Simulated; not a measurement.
Consider the substitution at a C–C bond: `CC(C)NC(C)(C)C` + `O[SiH2][S][GeH3]` → `CO[SiH2][S][GeH3]` + `CCNC(C)(C)C`.

Gas-phase electronic energies from the program, PBE0-D4/def2-TZVP geometries. CBS: MP2 limit from def2 TZ/QZ plus the TZ coupled-cluster correction, frozen cores. DFT in def2-TZVPP. For Ge outer-core shells are correlated without core-valence functions, which leaves a few kJ/mol of doubt a bond. Scalar relativity is left out up to krypton. One conformer a species, not always the lowest.

| species | PBE0-D4 energy (Eh) |
| --- | --- |
| `CC(C)NC(C)(C)C` | -331.46732 |
| `O[SiH2][S][GeH3]` | -2843.06898 |
| `CO[SiH2][S][GeH3]` | -2882.32951 |
| `CCNC(C)(C)C` | -292.18407 |

Question: Work out ΔE.

Answer: ΔE = (-2882.32951) + (-292.18407) − (-331.46732) − (-2843.06898) = 0.02272 Eh = +59.7 kJ/mol. CCSD(T)/CBS gives +64.1 kJ/mol.

Largest T1 diagnostic among the species: 0.012.

In def2-TZVPP, CCSD(T) changes the Hartree–Fock value by +16.1 kJ/mol (the triples alone add +1.9 kJ/mol) and MP2 changes it by +22.2 kJ/mol.

Wall times of runs on species here: CCSD(T)/def2-TZVPP single point (4 runs), 7 to 49 s each. They ran on 2 to 6 threads of AMD EPYC 7R13 or AMD EPYC 9R45 (where recorded), plus one NVIDIA H100 GPU for 3 of the runs. Some shared hosts and GPUs; development build.
